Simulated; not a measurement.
Reactions of `C[O][GeH2][CH3]`.

Calculated with an electronic-structure code (gas phase, PBE0-D4/def2-TZVP geometries, no zero-point term in ΔE). CBS: MP2 limit from def2 TZ/QZ plus the TZ coupled-cluster correction, frozen cores. This one scheme is used for every species. Functionals use def2-TZVPP. For Br, Ga, Ge, Se outer-core shells are correlated without core-valence functions, which leaves a few kJ/mol of doubt a bond. Scalar relativity is left out up to krypton. Each species was taken in one conformer, which may not be the lowest.

```tsv
reaction	PBE-D4 (kJ/mol)	PBE0-D4 (kJ/mol)	MP2/CBS(def2) (kJ/mol)	CCSD(T)/CBS(def2) (kJ/mol)
`C[O][GeH2][CH3]` + HCl → `[CH3][GeH2][Cl]` + CH₃OH	-52	-55	-49	-48
`C[O][GeH2][CH3]` + H₂Se → `[CH3][GeH2][SeH]` + CH₃OH	-37	-39	-35	-32
`C[O][GeH2][CH3]` + `BO[SiH2]C` → `[BH2][GeH2][O]C` + `CO[SiH2]C`	237	240	258	247
`C[O][GeH2][CH3]` + `O[SiH](O)S` → `CO[SiH](O)S` + `C[O][GeH3]`	90	91	104	97
`C[O][GeH2][CH3]` + `Cl[B](Cl)[GeH3]` → `C[O][GeH2][Cl]` + `C[B](Cl)[GeH3]`	0	-4	3	0
`C[O][GeH2][CH3]` + `FC1([SeH])C=N1` → `C[O][GeH2][SeH]` + `CC1(F)C=N1`	-104	-109	-105	-105
`C[O][GeH2][CH3]` + `NC[SiH](O)Br` → `[CH3][GeH2][CH2]N` + `CO[SiH](O)Br`	-54	-59	-68	-66
`C[O][GeH2][CH3]` + `[NH2][Al]([NH2])[SH]` → `[CH3][GeH2][SH]` + `C[O][Al]([NH2])[NH2]`	-33	-35	-34	-33
`C[O][GeH2][CH3]` + `[BH2][GaH][CH2][SiH2]F` → `[BH2][GaH][GeH2][CH3]` + `COC[SiH2]F`	91	95	121	109
`C[O][GeH2][CH3]` + `[CH3][AlH2]` → `[CH3][AlH][GeH2][CH3]` + CH₃OH	-8	-6	10	5
```

Largest T1 diagnostic: 0.013, for `[BH2][GaH][CH2][SiH2]F`.

Wall-clock times of runs on species here (2 to 13 atoms): PBE-D4/def2-TZVPP single point (29 runs), 0.25 to 5.5 s each on 2 to 4 threads; PBE0-D4/def2-TZVP vibrational analysis (20 runs), 1.5 s to 2.9 min each on 2 to 4 threads, plus one NVIDIA H100 GPU for one of the runs. They ran on various AMD EPYC, Arm Neoverse and Intel Xeon processors (where recorded). Some hosts and some GPUs were shared with other jobs. The program was a development build.
